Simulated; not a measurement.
A geometry optimisation was started from the structure below. ZrI4 (intended: SMILES [I][Zr]([I])([I])[I]), all coordinates scaled by 1.25.

```xyz
5

Zr     0.0112    -0.0059     0.0038
I      2.7542    -0.8079    -1.9982
I      1.0400     0.5112     3.3017
I     -1.4872     2.9076    -1.2034
I     -2.3182    -2.6050    -0.1040
```
Charge 0, spin multiplicity 1.

The numbers are results of PBE0/def2-TZVP with def2 ECPs, restricted, not measurements.

After 8 energy evaluations the energy has fallen by 162.6 kcal/mol and the intended bonds are there. The end point (Td): minimum.

Final geometry:
Bond lengths (Å): Zr1–I2 2.678, Zr1–I3 2.678, Zr1–I4 2.678, Zr1–I5 2.678; angles (°): I2–Zr1–I3 109.5, I2–Zr1–I4 109.5, I2–Zr1–I5 109.5, I3–Zr1–I4 109.5, I3–Zr1–I5 109.5, I4–Zr1–I5 109.5.

Bonds are judged by distance (1.2 times the sum of covalent radii, 1.32 for bridging hydrogen, 1.5 where pieces are held stiffly; atoms across a flat four-ring of two O, N, S or halogen bridges, and doubly bridged s-block atoms, are not joined).
